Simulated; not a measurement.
Calculated with an electronic-structure code (gas phase, PBE0-D4/def2-TZVP geometries, no zero-point term in ΔE). CBS: MP2 limit from def2 TZ/QZ plus the TZ coupled-cluster correction, frozen cores. DFT in def2-TZVPP. B3LYP here is the variant with VWN-RPA as its local correlation; programs differ in this. For Ge outer-core shells are correlated without core-valence functions, which leaves a few kJ/mol of doubt a bond. Scalar relativity is left out up to krypton. One conformer a species, not always the lowest.

Consider the redistribution: `[CH3][Ge]([F])([SiH3])[Cl]` + `N[SiH2]OBF` → `[CH3][Ge]([NH2])([F])[Cl]` + `FBO[SiH2][SiH3]`.

Question: Is it downhill or uphill in electronic energy at CCSD(T)/CBS, and by how much? (An estimate is asked.)

Answer: the program gave: Uphill: ΔE = +0.66 eV.

Question: What do these levels give: r2SCAN-D4, ωB97M-V, B3LYP, HF/def2-TZVPP, MP2/def2-TZVPP, HF/CBS(def2)? (An estimate is asked.)

Answer: the program gave: r2SCAN-D4 0.64, ωB97M-V 0.70, B3LYP 0.72, HF/def2-TZVPP 0.68, MP2/def2-TZVPP 0.66, HF/CBS(def2) 0.70 eV.

Largest T1 diagnostic among the species: 0.013.

Wall times of runs on species here: PBE0-D4/def2-TZVP vibrational analysis (2 runs), 53 s to 5 min each. They ran on 2 to 4 threads of AMD EPYC 7R13 (where recorded), plus one NVIDIA H100 GPU for one of the runs. Some shared hosts and GPUs; development build.
